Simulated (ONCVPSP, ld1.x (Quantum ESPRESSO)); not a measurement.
**Pseudopotentials across the periodic table**

Generated with ld1.x 7.5 (TM, RRKJ, ultrasoft, PAW), atompaw 4.2 or ONCVPSP 4.0.1. The cutoff is in Ry: for ld1.x and atompaw files where the sum of valence levels is converged to 10 mRy in a Bessel basis, for ONCV files where the hardest occupied wave has 1 mHa per electron of residual kinetic energy. The error is the largest all-electron minus pseudo excitation energy over each file’s own test configurations (ionisations up to +4, promotions, holes and added fractions of an electron), all of which were solved. The labels leave out finer settings (local radius, basis sizes, second energies), which also bear on the numbers. Spin-polarised tests are not counted. The rows are a selection from randomly drawn settings: files with unsolved tests, undetermined cutoffs or missed reference levels are left out.

A true bound ghost makes a file unfit for plane-wave use even where its test errors are small: the radial tests pick states by their node count and pass the ghost by.

| element | potential | cutoff (Ry) | largest error (meV) | bound ghosts |
| --- | --- | --- | --- | --- |
| O | TM, PBEsol, scalar-relativistic, rc 0.70/1.45 (sp), local s, core correction yes, reference 2s2 2p3.5 | 90 | +1748 | none |
| Nb | TM semilocal, PBE, scalar-relativistic, rc 3.20/3.15/1.90 (spd), local p, core correction no, reference 4d4 5s1 5p0 | 35 | +299 | none |
| Po | TM, LDA (PZ), fully relativistic, rc 1.45/1.75/1.65 (spd), local smoothed, core correction yes, reference 6s2 6p3 | 70 | -52 | d3/2, d5/2, s |
| Fr | TM, LDA (PZ), scalar-relativistic, rc 4.20/4.20/4.20 (spd), local s, core correction yes, reference 6d0 7s1 7p0 | 6 | -13 | p |

Fill in the row for Cd: ONCV, PBE, scalar-relativistic, rc 1.50/1.05/1.90 (spd), local smoothed, core correction no, reference 4s2 4p6 4d10 5s1, qcut 7.6/7/6.9, projectors 2/2/3.

cutoff 320 Ry, largest error +19 meV, bound ghosts: none.

Fill in the row for Lu: TM, PBE, scalar-relativistic, rc 2.90/3.50/2.65 (spd), local smoothed, core correction no, reference 5d1 6s1.5 6p0.

cutoff 18 Ry, largest error +198 meV, bound ghosts: none.

Timing: 6 timed runs behind this needed 2.8 to 4.2 s of wall time each (median 3.2 s), on one thread (processor not recorded). Among them: ONCVPSP, 3.4 s.
